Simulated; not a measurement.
Isoelectronic series with 48 electrons, all held in the configuration [Kr] 4d10 5s2, which need not be the ground one along the series. Calculated with a radial shooting solver on a logarithmic mesh with Libxc functionals: Dirac Kohn-Sham, PBE, spin-unpolarised, spherical densities, point nucleus. Total energies (hartree) and mean radii <r> (bohr):

| ion | E (hartree) | 5s1/2 | 4d5/2 | 4d3/2 | 4p3/2 |
|---|---|---|---|---|---|
| Cd | -5596.03519 | 2.900 | 1.298 | 1.277 | 0.9703 |
| Ba8+ | -8123.9877 | 1.466 | 0.7897 | 0.7807 | 0.7194 |
| Gd16+ | -11196.6081 | 1.055 | 0.5913 | 0.5836 | 0.5686 |
| Hf24+ | -14846.3004 | 0.8302 | 0.4764 | 0.4691 | 0.4699 |
| Hg32+ | -19118.5851 | 0.6837 | 0.4000 | 0.3926 | 0.4001 |
| Ra40+ | -24076.5216 | 0.5787 | 0.3451 | 0.3374 | 0.3478 |
| Cm48+ | -29809.9816 | 0.4986 | 0.3034 | 0.2955 | 0.3072 |
| Rf56+ | -36453.8540 | 0.4346 | 0.2708 | 0.2624 | 0.2747 |
| Cn64+ | -44227.8127 | 0.3813 | 0.2444 | 0.2356 | 0.2479 |

Time and hardware: 9 timed runs behind this took 0.13 to 0.15 s of wall time each (median 0.14 s), on one thread (processor not recorded).
